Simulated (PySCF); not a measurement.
Structure problem from calculated spectra and properties.

Formula: CH2BNS.

* Dipole: 0.87 D [CAM-B3LYP/def2-SVPD]
* Triplet: lowest triplet excitation (Tamm–Dancoff): 3.28 eV [TDA CAM-B3LYP/def2-SVPD]
* Rotational structure: rotational constants A, B, C: 224.386, 2.610, 2.580 GHz [PBE0-D3(BJ)/def2-SVP]
* UV, first state: lowest singlet excitation: 3.49 eV (356 nm, f = 0.000) [TDDFT CAM-B3LYP/def2-SVPD]
* Polarisability: 61.7 au [CAM-B3LYP/def2-SVPD]
* 13C NMR: chemical shifts (computed TMS as zero) by class: 165.5 (1 C) ppm [GIAO PBE0/pcSseg-1]
* 1H NMR: chemical shifts (computed TMS as zero) by class: 5.61 (2 H) ppm [GIAO PBE0/pcSseg-1]
* NMR, other nuclei: isotropic shieldings of nuclei other than C and H, by class: 52 (1 B), 96 (1 N), 566 (1 S) ppm [GIAO PBE0/pcSseg-1]

Electronic properties: PySCF, gas phase, density fitting. Levels stand in brackets. Geometry: PBE0-D3(BJ)/def2-SVP; no solvent, vibrations or thermal averaging. NMR classes are plain means over equivalent atoms (diastereotopic ones count apart unless rotation or inversion swaps them), as if these changed places fast.

Q: Propose a structure and show how it fits.

A: The one carbon: carbon bonded to N and S (165.5 ppm). All hydrogens form one class (5.61 ppm): hydrogen on boron. The other shieldings belong to: 52 ppm, boron bonded to N and 2 H; 96 ppm, nitrogen bonded to B and C; 566 ppm, sulfur bonded to C. The optimised geometry has point group C2v and is an asymmetric top. Structure: `[H]B([H])N=C=S`. The assignments are read from this structure; whether some other isomer fits the data as well wasn't checked.

Wall time of the runs with 6 atoms in the input: PBE0/pcSseg-1 NMR shielding, 3.4 s; TDDFT CAM-B3LYP/def2-SVPD, 4.5 s; PBE0-D3(BJ)/def2-SVP geometry optimisation, 6.1 s. They ran on one thread (processor not recorded). The times give a sense of scale, and aren't a controlled comparison.
